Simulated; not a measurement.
Reactions of CH2FNSn (`N#[C][SnH2][F]`).

Computed with an electronic-structure code on PBE0-D4/def2-TZVP structures; ΔE is electronic, products minus reactants. CCSD(T)/CBS is the MP2 limit (def2-TZVPP, def2-QZVPP) plus CCSD(T) − MP2 in def2-TZVPP, frozen cores. This one scheme is used for every species, atoms too. Functionals use def2-TZVPP. No spin–orbit coupling; open shells (•) take unrestricted orbitals. Spin–orbit coupling would lower the free atoms: a little for C, F; strongly for Sn. def2 core potentials past Kr. For I, Sn outer-core shells are correlated without core-valence functions, so the limit isn't a true one: a few kJ/mol of doubt a bond, and 10 to 20 or more in all where bonds break to atoms. One conformer a species, not always the lowest.

| reaction | B2PLYP (kJ/mol) | HF/CBS(def2) (kJ/mol) | PBE-D4 (kJ/mol) | r2SCAN-D4 (kJ/mol) | CCSD(T)/CBS(def2) (kJ/mol) |
| --- | --- | --- | --- | --- | --- |
| `N#[C][SnH2][F]` + CH₄ → `[CH3][SnH2][C]#N` + H–F | 69 | 82 | 63 | 71 | 56 |
| `N#[C][SnH2][F]` + `C#N` → `N#[C][SnH2][C]#N` + H–F | 37 | 45 | 36 | 42 | 28 |
| `N#[C][SnH2][F]` + H–F → `[F][SnH2][F]` + `C#N` | -45 | -50 | -44 | -49 | -37 |
| `N#[C][SnH2][F]` + HI → `[F][SnH2][I]` + `C#N` | -91 | -96 | -95 | -97 | -97 |
| `N#[C][SnH2][F]` + `CCO[SiH2]C` → `C[SiH2][SnH2][F]` + `CCOC#N` | 149 | 171 | 109 | 130 | 156 |
| `N#[C][SnH2][F]` → C• + F• + 2 H• + N• + Sn• | 2086 | 1364 | 2170 | 2088 | 2121 |
| `N#[C][SnH2][F]` + H₂O → `[OH][SnH2][F]` + `C#N` | -11 | -7 | -10 | -13 | -7 |
| `N#[C][SnH2][F]` + HCl → `N#[C][SnH2][Cl]` + H–F | -32 | -33 | -34 | -32 | -39 |
| `N#[C][SnH2][F]` + H₂ → `N#[C][SnH3]` + H–F | 28 | 24 | 28 | 34 | 26 |
| `N#[C][SnH2][F]` + `OC(F)(F)F` → `[F][SnH2][O]C(F)(F)F` + `C#N` | -21 | -18 | -21 | -25 | -24 |

Largest T1 diagnostic: 0.015, for `N#[C][SnH2][C]#N`.

Wall-clock times of runs on species here (2 to 15 atoms): PBE-D4/def2-TZVPP single point (20 runs), 0.1 to 7 s each on 2 to 4 threads, plus one NVIDIA H100 GPU for one of the runs; PBE0-D4/def2-TZVP vibrational analysis (17 runs), 0.15 s to 2.3 min each on 2 threads, plus one NVIDIA H100 GPU for one of the runs. They ran on AMD EPYC 7R13 or AMD EPYC 9R45 (where recorded). Some hosts and some GPUs were shared with other jobs. The program was a development build.
